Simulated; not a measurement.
**Question.** Predict a relaxed structure of Ag(CO)(SiH3) (CH₃AgOSi), charge 0, singlet, at PBE0-D4/def2-SVP.

**Answer.** 
Cartesian coordinates in Å:
```
Ag -0.554 -0.606 -0.299
C -1.918 -2.063 -1.036
O -2.644 -2.827 -1.429
Si 0.993 1.065 0.537
H 2.437 0.702 0.328
H 0.859 1.319 2.013
H 0.827 2.411 -0.113
```
Point group C3v (tolerance 0.1 Å). The metal has 2 neighbours: C 2.13 Å, Si 2.43 Å. This is one stationary point.

In the def2 sets Ag takes a core potential; there is no spin–orbit coupling.

Run time: the PBE0-D4/def2-SVP relaxation behind this (7 atoms in its input) needed 28 s on 4 threads of Arm Neoverse V2. The host was shared, so the time is rough. The program was a development build.
